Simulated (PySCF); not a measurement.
PySCF input (MN15/def2-TZVPD):

```python
from pyscf import gto, scf, dft

mol = gto.M(
    atom='''
    As   -0.01946706   -0.02930590    0.05119338
    H    -0.57983965    1.11526124   -0.82569952
    H     1.22225249   -0.14816670   -0.86368213
    ''',
    basis='def2-tzvpd',
    charge=-1,
    spin=0,
    verbose=4,
)

mf = dft.RKS(mol, xc='mn15').density_fit(auxbasis='def2-universal-jkfit')
mf.grids.level = 4
mf.conv_tol = 1e-9
mf.max_cycle = 100
mf.max_memory = 1500
mf.kernel()
if not mf.converged:
    mf = mf.newton()
    mf.kernel(mf.make_rdm1())
mf.analyze()
```

Output:

```
PySCF version 2.14.0

[INPUT] verbose = 4
[INPUT] num. atoms = 3
[INPUT] num. electrons = 36
[INPUT] charge = -1
[INPUT] spin (= nelec alpha-beta = 2S) = 0
[INPUT] symmetry False subgroup None
[INPUT] Mole.unit = angstrom
[INPUT] Symbol           X                Y                Z      unit          X                Y                Z       unit  Magmom
[INPUT]  1 As    -0.019467060000  -0.029305900000   0.051193380000 AA   -0.036787411850  -0.055380124834   0.096741467591 Bohr   0.0
[INPUT]  2 H     -0.579839650000   1.115261240000  -0.825699520000 AA   -1.095738134664   2.107538300943  -1.560345953985 Bohr   0.0
[INPUT]  3 H      1.222252490000  -0.148166700000  -0.863682130000 AA    2.309722461168  -0.279994483781  -1.632122684381 Bohr   0.0

nuclear repulsion = 22.8178296746173
number of shells = 28
number of NR pGTOs = 131
number of NR cGTOs = 72
basis = def2-tzvpd
ecp = {}

******** <class 'pyscf.df.df_jk.DFRKS'> ********
method = DFRKS
initial guess = minao
damping factor = 0
level_shift factor = 0
DIIS = <class 'pyscf.scf.diis.CDIIS'>
diis_start_cycle = 1
diis_space = 8
diis_damp = 0
SCF conv_tol = 1e-09
SCF conv_tol_grad = None
SCF max_cycles = 100
direct_scf = False
XC library pyscf.dft.libxc version 7.1.2
    S. Lehtola, C. Steigemann, M. J. T. Oliveira, and M. A. L. Marques,  SoftwareX 7, 1–5 (2018)
XC functionals = mn15
    H. S. Yu, X. He, S. L. Li, and D. G. Truhlar,  Chem. Sci. 7, 5032–5051 (2016)
    H. S. Yu, X. He, S. L. Li, and D. G. Truhlar,  Chem. Sci. 7, 5032–5051 (2016)
radial grids:
    Treutler-Ahlrichs [JCP 102, 346 (1995); DOI:10.1063/1.469408] (M4) radial grids

becke partition: Becke, JCP 88, 2547 (1988); DOI:10.1063/1.454033
pruning grids: <function nwchem_prune>
grids dens level: 4
symmetrized grids: False
atomic radii adjust function: <function treutler_atomic_radii_adjust>
small_rho_cutoff = 0
Set gradient conv threshold to 3.16228e-05
Initial guess from minao.
tot grids = 61608
******** <class 'pyscf.df.df.DF'> ********
auxbasis = def2-universal-jkfit
init E= -2236.37888911382
  HOMO = -0.20339513915175  LUMO = -0.00235150729569611  gap/eV = 5.47068
cycle= 1 E= -2237.3436874107  delta_E= -0.965  |g|= 0.562  |ddm|= 1.66
  HOMO = 0.0743676039088648  LUMO = 0.23278674928742  gap/eV = 4.31080
cycle= 2 E= -2237.37150478265  delta_E= -0.0278  |g|= 0.386  |ddm|= 0.858
  HOMO = 0.0328686140362642  LUMO = 0.215652827333313  gap/eV = 4.97381
cycle= 3 E= -2237.38576783993  delta_E= -0.0143  |g|= 0.019  |ddm|= 0.277
  HOMO = 0.024521427765964  LUMO = 0.209943409006668  gap/eV = 5.04559
cycle= 4 E= -2237.38587426949  delta_E= -0.000106  |g|= 0.0111  |ddm|= 0.064
  HOMO = 0.0250441108057879  LUMO = 0.209174598176997  gap/eV = 5.01045
cycle= 5 E= -2237.3858987677  delta_E= -2.45e-05  |g|= 0.00301  |ddm|= 0.0268
  HOMO = 0.0244065063117587  LUMO = 0.20872834551075  gap/eV = 5.01565
cycle= 6 E= -2237.38590096341  delta_E= -2.2e-06  |g|= 0.000917  |ddm|= 0.00904
  HOMO = 0.0243747231767735  LUMO = 0.208587562224577  gap/eV = 5.01269
cycle= 7 E= -2237.38590129619  delta_E= -3.33e-07  |g|= 5.38e-05  |ddm|= 0.00351
  HOMO = 0.0243628406753871  LUMO = 0.208565046614433  gap/eV = 5.01240
cycle= 8 E= -2237.38590129929  delta_E= -3.1e-09  |g|= 8.83e-06  |ddm|= 0.000701
  HOMO = 0.0243620195457552  LUMO = 0.2085640628127  gap/eV = 5.01239
cycle= 9 E= -2237.38590129938  delta_E= -8.64e-11  |g|= 1.82e-06  |ddm|= 7.08e-05
  HOMO = 0.0243621672988006  LUMO = 0.208564257742903  gap/eV = 5.01239
Extra cycle  E= -2237.38590129937  delta_E= 9.09e-12  |g|= 7.67e-07  |ddm|= 1.89e-05
converged SCF energy = -2237.38590129937
**** SCF Summaries ****
Total Energy =                       -2237.385901299371653
Nuclear Repulsion Energy =              22.817829674617332
One-electron Energy =                -3169.121745610576909
Two-electron Energy =                  908.918014636587714
Two-electron Coulomb Energy =          993.094249954013435
DFT Exchange-Correlation Energy =      -84.176235317425736
HOMO-LUMO gap [eV] =                     5.012394188765436
**** MO energy ****
MO #1   energy= -422.949087092655  occ= 2
MO #2   energy= -52.4522716471556  occ= 2
MO #3   energy= -47.5167803707015  occ= 2
MO #4   energy= -47.5152391954471  occ= 2
MO #5   energy= -47.5120864935683  occ= 2
MO #6   energy= -6.39083331000723  occ= 2
MO #7   energy= -4.6929309208387   occ= 2
MO #8   energy= -4.68953787815027  occ= 2
MO #9   energy= -4.68218451308058  occ= 2
MO #10  energy= -1.42671836506465  occ= 2
MO #11  energy= -1.42597717250017  occ= 2
MO #12  energy= -1.41956414383103  occ= 2
MO #13  energy= -1.41691843568862  occ= 2
MO #14  energy= -1.41592127974418  occ= 2
MO #15  energy= -0.375016973809105 occ= 2
MO #16  energy= -0.144842568833295 occ= 2
MO #17  energy= -0.0768881130859844 occ= 2
MO #18  energy= 0.0243621672988006 occ= 2
MO #19  energy= 0.208564257742903  occ= 0
MO #20  energy= 0.244735410776778  occ= 0
MO #21  energy= 0.302468946307368  occ= 0
MO #22  energy= 0.308422766470804  occ= 0
MO #23  energy= 0.313677633638618  occ= 0
MO #24  energy= 0.314906549763662  occ= 0
MO #25  energy= 0.323644106177478  occ= 0
MO #26  energy= 0.344947580682607  occ= 0
MO #27  energy= 0.413776017310644  occ= 0
MO #28  energy= 0.41396994135209   occ= 0
MO #29  energy= 0.425356218790682  occ= 0
MO #30  energy= 0.462250768425197  occ= 0
MO #31  energy= 0.465776629390848  occ= 0
MO #32  energy= 0.470921192842577  occ= 0
MO #33  energy= 0.619948277579663  occ= 0
MO #34  energy= 0.636700988904517  occ= 0
MO #35  energy= 0.646836407818443  occ= 0
MO #36  energy= 0.652996574404218  occ= 0
MO #37  energy= 0.671057295694927  occ= 0
MO #38  energy= 0.682767204420372  occ= 0
MO #39  energy= 0.725376741330658  occ= 0
MO #40  energy= 0.807449233540338  occ= 0
MO #41  energy= 0.814655401419091  occ= 0
MO #42  energy= 0.884296625058403  occ= 0
MO #43  energy= 1.0799870196604    occ= 0
MO #44  energy= 1.40184903823627   occ= 0
MO #45  energy= 1.40690492922628   occ= 0
MO #46  energy= 1.40995636336661   occ= 0
MO #47  energy= 1.42107298939517   occ= 0
MO #48  energy= 1.45805784883256   occ= 0
MO #49  energy= 1.4585669444243    occ= 0
MO #50  energy= 1.47311085617839   occ= 0
MO #51  energy= 1.47414427087369   occ= 0
MO #52  energy= 1.47562580237461   occ= 0
MO #53  energy= 1.50239266701837   occ= 0
MO #54  energy= 1.61941052649849   occ= 0
MO #55  energy= 1.66817299123929   occ= 0
MO #56  energy= 1.98803577333251   occ= 0
MO #57  energy= 2.03386644010556   occ= 0
MO #58  energy= 2.12892626994447   occ= 0
MO #59  energy= 2.21229141276542   occ= 0
MO #60  energy= 2.46625794180737   occ= 0
MO #61  energy= 2.51741582173683   occ= 0
MO #62  energy= 2.51826315835539   occ= 0
MO #63  energy= 2.67198063743814   occ= 0
MO #64  energy= 2.70315802756901   occ= 0
MO #65  energy= 2.99502367739636   occ= 0
MO #66  energy= 3.15769060059669   occ= 0
MO #67  energy= 3.38798032630973   occ= 0
MO #68  energy= 3.38893124503962   occ= 0
MO #69  energy= 3.39153002089261   occ= 0
MO #70  energy= 3.43640533838735   occ= 0
MO #71  energy= 3.74485749924      occ= 0
MO #72  energy= 6.31175619111492   occ= 0
 ** Mulliken pop on meta-lowdin orthogonal AOs  **
 ** Mulliken pop  **
pop of  0 As 1s           1.99997
pop of  0 As 2s           1.99929
pop of  0 As 3s           1.99650
pop of  0 As 4s           1.70769
pop of  0 As 5s           0.00806
pop of  0 As 6s           0.00199
pop of  0 As 7s           0.00169
pop of  0 As 2px          1.99998
pop of  0 As 2py          1.99998
pop of  0 As 2pz          1.99998
pop of  0 As 3px          1.99943
pop of  0 As 3py          1.99947
pop of  0 As 3pz          1.99948
pop of  0 As 4px          1.16265
pop of  0 As 4py          1.44370
pop of  0 As 4pz          1.47123
pop of  0 As 5px          0.00375
pop of  0 As 5py          0.00505
pop of  0 As 5pz          0.00449
pop of  0 As 6px          0.00186
pop of  0 As 6py          0.00150
pop of  0 As 6pz          0.00105
pop of  0 As 3dxy         1.99973
pop of  0 As 3dyz         1.99971
pop of  0 As 3dz^2        1.99976
pop of  0 As 3dxz         1.99967
pop of  0 As 3dx2-y2      1.99971
pop of  0 As 4dxy         0.00117
pop of  0 As 4dyz         0.00361
pop of  0 As 4dz^2        0.00056
pop of  0 As 4dxz         0.00384
pop of  0 As 4dx2-y2      0.00178
pop of  0 As 5dxy         0.00024
pop of  0 As 5dyz         0.00019
pop of  0 As 5dz^2        0.00018
pop of  0 As 5dxz         0.00024
pop of  0 As 5dx2-y2      0.00015
pop of  0 As 6dxy         0.00025
pop of  0 As 6dyz         0.00012
pop of  0 As 6dz^2        0.00024
pop of  0 As 6dxz         0.00019
pop of  0 As 6dx2-y2      0.00013
pop of  0 As 7dxy         0.00007
pop of  0 As 7dyz         0.00003
pop of  0 As 7dz^2        0.00009
pop of  0 As 7dxz         0.00004
pop of  0 As 7dx2-y2      0.00003
pop of  0 As 4f-3         0.00010
pop of  0 As 4f-2         0.00050
pop of  0 As 4f-1         0.00019
pop of  0 As 4f+0         0.00025
pop of  0 As 4f+1         0.00012
pop of  0 As 4f+2         0.00010
pop of  0 As 4f+3         0.00037
pop of  1 H 1s            1.06769
pop of  1 H 2s            0.00067
pop of  1 H 3s            0.00037
pop of  1 H 2px           0.00182
pop of  1 H 2py           0.00408
pop of  1 H 2pz           0.00372
pop of  1 H 3px           0.00156
pop of  1 H 3py           0.00494
pop of  1 H 3pz           0.00407
pop of  2 H 1s            1.06769
pop of  2 H 2s            0.00067
pop of  2 H 3s            0.00037
pop of  2 H 2px           0.00231
pop of  2 H 2py           0.00356
pop of  2 H 2pz           0.00375
pop of  2 H 3px           0.00384
pop of  2 H 3py           0.00254
pop of  2 H 3pz           0.00420
 ** Mulliken atomic charges  **
charge of    0As =     -0.82216
charge of    1H =     -0.08892
charge of    2H =     -0.08892

WARN: System has nonzero charge -1; the dipole moment is origin-dependent.
Location of origin: [0. 0. 0.]

Dipole moment(X, Y, Z, Debye): -0.13145, -0.19787,  0.34565
```
